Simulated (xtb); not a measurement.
xtb input:

```bash
xtb mol.xyz --gfn 2 --sp --chrg -1 --uhf 1
```
mol.xyz:
```
2

Li    -0.00000000    -0.00000000    -1.81701305
Cl     0.00000000     0.00000000     0.32064936
```

What final total energy does it print?

-4.99163 Eh (GFN2-xTB).
